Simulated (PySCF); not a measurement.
In(Cl)3(SH2) (Cl3H2InS), SMILES S.[Cl][In]([Cl])[Cl] (of its parts, which are bonded in the computed structure), neutral, multiplicity 1.

The structure is a stationary point at B3LYP-D3(BJ)/def2-SVP. The structure was generated by enumeration; whether it is a known compound was not checked. The def2 effective core potentials stand for the cores of In; spin–orbit coupling is left out.

The numbers are results of B3LYP/def2-TZVP (PySCF), not measurements.

Gas-phase values at a fixed geometry.

Computed frontier levels, gap, dipole moment and polarisability:
* **highest occupied level**: -8.64 eV
* **lowest empty level**: -2.77 eV
* **orbital gap**: 5.87 eV
* **dipole moment**: 4.21 D
* **quadrupole, principal values (traceless, Buckingham form, about the centre of nuclear charge)**: -7.97, -6.75, 14.72 D·Å
* **mean static polarisability**: 95.3 bohr³ (14.12 Å³)
* **polarisability, principal values**: 87.9, 97.4, 100.5 bohr³
